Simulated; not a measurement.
An input meant for [Sm(H2O)6]3+ (SmO₆H₁₂³⁺) (charge 3, sextet; atoms displaced at random, 0.03 Å in each coordinate; with a point charge).

```yaml
crystal:
  periodic: [false, false, false]
  atoms:
    - {symbol: Sm, position_ang: [0.018750, -0.027150, 0.009475]}
    - {symbol: O, position_ang: [0.179918, 0.173397, 2.353925]}
    - {symbol: H, position_ang: [0.167642, 1.017715, 2.930518]}
    - {symbol: H, position_ang: [0.301459, -0.469397, 3.051909]}
    - {symbol: O, position_ang: [-0.196305, -0.148380, -2.344805]}
    - {symbol: H, position_ang: [-0.313662, 0.529651, -2.987221]}
    - {symbol: H, position_ang: [-0.143431, -0.981167, -2.909332]}
    - {symbol: O, position_ang: [2.465091, 0.178758, -0.164802]}
    - {symbol: H, position_ang: [3.078100, 0.336509, 0.509479]}
    - {symbol: H, position_ang: [2.928497, 0.179626, -1.014063]}
    - {symbol: O, position_ang: [-2.380876, -0.141466, 0.175307]}
    - {symbol: H, position_ang: [-2.931678, -0.190788, 0.991643]}
    - {symbol: H, position_ang: [-3.023255, -0.284971, -0.460955]}
    - {symbol: O, position_ang: [-0.210172, 2.382041, -0.140577]}
    - {symbol: H, position_ang: [-0.998848, 2.903903, -0.126692]}
    - {symbol: H, position_ang: [0.520159, 3.025472, -0.311242]}
    - {symbol: O, position_ang: [0.137666, -2.395658, 0.231013]}
    - {symbol: H, position_ang: [-0.573874, -3.049261, 0.291907]}
    - {symbol: H, position_ang: [0.904815, -2.952833, 0.141869]}
basis:
  gaussian: {orbitals: def2-SVP, point_charges: [{charge: 0.50, position_ang: [6.004, 0.710, -0.420]}]}
total_charge: 3
magnetization: {spin_polarized: true, initial_magnetization: 8}
hamiltonian: {xc: {name: SPW92}, pseudopotentials: {relativity: scalar}}
output: {forces: true}
```

```sh
$ dft run in.yaml --threads 4 --pin off --events-out ev --progress --plain --max-ram 9574MiB
```

Shortened log:

```
Error: a molecule whose nuclei and cores have a total charge of 94 cannot have a net charge of 3 together with 8 unpaired electrons
```

In this input the number of unpaired electrons doesn't fit the electron count. The program refused the input.

Cost: the run behind this (19 atoms in its input) lasted 0.06 s of wall time on 4 threads of Intel Xeon. The host was shared, so the time is rough. The program was a development build.
